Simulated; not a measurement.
Intended: H$_{4}$Al, charge -1, singlet, geometry from GFN2-xTB (such geometries of metal compounds can be far from the true shape) (a gas-phase anion, which may not be bound at this level), MP2/pcseg-1.

The program was given this input:
Input:
```yaml
crystal:
  periodic: [false, false, false]
  atoms:
    - {symbol: Al, position_ang: [0.00000000, 0.00000000, 0.00000000]}
    - {symbol: H, position_ang: [1.18926445, -0.20785140, 1.09178746]}
    - {symbol: H, position_ang: [-1.18488180, 0.90443151, 0.65391954]}
    - {symbol: H, position_ang: [-0.59986665, -1.45031671, -0.43161723]}
    - {symbol: H, position_ang: [0.59548400, 0.75373660, -1.31408978]}
basis:
  gaussian:
    orbitals: pcseg-1.json
total_charge: -1
magnetization: {spin_polarized: true, initial_magnetization: 1}
correlation: {method: mp2}
```
The basis file holds pcseg-1 in the JSON format of the Basis Set Exchange.

Output, abridged:

```
Error: a molecule whose nuclei and cores have a total charge of 17 cannot have a net charge of -1 together with 1 unpaired electrons
```

Problem. What went wrong, and how is it mended?

Solution. initial_magnetization was given the multiplicity, not the unpaired electrons. The program stops before any SCF cycle: `Error: a molecule whose nuclei and cores have a total charge of 17 cannot have a net charge of -1 together with 1 unpaired electrons`. Mend: 0.
```diff
 total_charge: -1
-magnetization: {spin_polarized: true, initial_magnetization: 1}
+magnetization: {spin_polarized: false}
 correlation: {method: mp2}
```
The mended run converges to -244.30540 Eh.
